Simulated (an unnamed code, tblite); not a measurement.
Isomers of Li$_{4}$H$_{4}$ (singlet), found by a short tight-binding search and relaxed with r2SCAN-D4/def2-TZVP in the unnamed code.

The xTB rows come from tblite. B3LYP takes the VWN-RPA correlation. Correlated methods freeze no core orbitals; core or outer-core shells of Li are correlated, in sets that lack core-valence functions.

Other spin states weren't relaxed.

A:

Cartesian coordinates in Å:
```
Li 0.4237 -0.6513 -1.3220
Li 0.5940 -0.7899 1.1724
Li -1.5299 -0.0035 0.1042
Li 0.5122 1.4447 0.0453
H -0.6340 0.8432 -1.2514
H 1.6329 0.0037 -0.1113
H -0.5466 -1.5420 -0.0484
H -0.4524 0.6951 1.4110
```

B:

```tsv
atom	x (Å)	y (Å)	z (Å)
Li1	-0.735	1.054	-1.707
Li2	0.731	-1.053	1.707
Li3	-0.863	-1.806	-0.744
Li4	0.861	1.808	0.746
H5	0.097	2.165	-0.728
H6	-0.096	-2.166	0.728
H7	-1.207	-0.570	-1.856
H8	1.211	0.569	1.854
```

C:

Cartesian coordinates in Å:
```
Li 1.502 1.726 0.854
Li 1.003 -0.260 -0.667
Li -1.405 -1.613 -0.802
Li -0.758 0.543 0.811
H -2.001 -0.553 0.391
H 1.115 0.103 1.280
H 0.366 1.600 -0.434
H 0.177 -1.547 -1.432
```

Estimate which lies lowest at each level, and how far above it the others are (kJ/mol).


| level | A | B | C |
| --- | --- | --- | --- |
| GFN1-xTB | 0.0 | 97.3 | 73.4 |
| GFN2-xTB | 0.0 | 36.7 | 41.6 |
| HF/def2-TZVPP | 0.0 | 4.0 | 78.3 |
| PBE-D4/def2-TZVP | 0.0 | 44.7 | 103.1 |
| r2SCAN-D4/def2-TZVP | 0.0 | 44.2 | 104.6 |
| B3LYP-D4/def2-TZVP | 0.0 | 27.1 | 95.5 |
| PBE0-D4/def2-TZVP | 0.0 | 44.2 | 104.8 |
| BHLYP-D4/def2-TZVP | 0.0 | 25.8 | 96.9 |
| MP2/def2-TZVPP | 0.0 | 27.9 | 91.1 |
| CCSD/def2-TZVPP | 0.0 | 26.1 | 89.5 |
| CCSD(T)/def2-TZVPP | 0.0 | 29.1 | 90.9 |
Point groups (tolerance 0.1 Å): A Td, B D4h, C C2v. Lower isomers may exist.

Cost (inputs of 8 atoms), wall time on Arm Neoverse V2: CCSD(T)/def2-TZVPP single point in the unnamed code (3 runs), 5.5 s each on 2 threads. The times give a sense of scale. The hosts were shared, and the unnamed code was a development build.
